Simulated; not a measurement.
Reactions of `BN1[SiH2]C1F`.

Computed with an electronic-structure code on PBE0-D4/def2-TZVP structures; ΔE is electronic, products minus reactants. CCSD(T)/CBS is the MP2 limit (def2-TZVPP, def2-QZVPP) plus CCSD(T) − MP2 in def2-TZVPP, frozen cores. This one scheme is used for every species. Functionals use def2-TZVPP. def2 core potentials past Kr. For Ga, Sn outer-core shells are correlated without core-valence functions, which leaves a few kJ/mol of doubt a bond. Scalar relativity is left out up to krypton. Each species was taken in one conformer, which may not be the lowest.

```tsv
reaction	CCSD(T)/CBS(def2) (kJ/mol)
`BN1[SiH2]C1F` + `C[SiH](O)F` → `BC[SiH](O)F` + `FC1N[SiH2]1`	115
`BN1[SiH2]C1F` → `FBC1N[SiH2]1`	?
`BN1[SiH2]C1F` + `[CH3][AlH][OH]` → `B[O][AlH][CH3]` + `FC1N[SiH2]1`	-9
`BN1[SiH2]C1F` + `[CH3][GaH][CH3]` → `[BH2][GaH][CH3]` + `CN1[SiH2]C1F`	205
`BN1[SiH2]C1F` → `C[Si]1(F)BN1`	?
`BN1[SiH2]C1F` + `C[CH2][SnH2][F]` → `B[CH2][SnH2][F]` + `CN1[SiH2]C1F`	115
`BN1[SiH2]C1F` + `CO[SiH]([SiH3])Cl` → `BO[SiH]([SiH3])Cl` + `CN1[SiH2]C1F`	-30
`BN1[SiH2]C1F` + `C/N=C/O` → `BN=CO` + `CN1[SiH2]C1F`	?
`BN1[SiH2]C1F` + `C=C(O)[SiH3]` → `BOC(=C)[SiH3]` + `FC1N[SiH2]1`	-10
`BN1[SiH2]C1F` + H₂ → `BN1C[SiH2]1` + H–F	-103
```

(1) Fill in the missing values. (Estimate.)

Largest T1 diagnostic: 0.015, for `BN=CO`.

## Answers

(1) The program gave: `BN1[SiH2]C1F` → `FBC1N[SiH2]1`: -118.7 kJ/mol; `BN1[SiH2]C1F` → `C[Si]1(F)BN1`: -301.7 kJ/mol; `BN1[SiH2]C1F` + `C/N=C/O` → `BN=CO` + `CN1[SiH2]C1F`: +26.6 kJ/mol.

Wall times of runs on species here (2 to 12 atoms): CCSD(T)/def2-QZVPP single point (3 runs), 0.15 to 20 s each on 2 threads, plus one NVIDIA H100 GPU for one of the runs; PBE0-D4/def2-TZVP vibrational analysis (15 runs), 0.15 s to 3.2 min each on 2 to 4 threads. They ran on various AMD EPYC, Arm Neoverse and Intel Xeon processors (where recorded). Some hosts and some GPUs were shared, and the program was a development build.
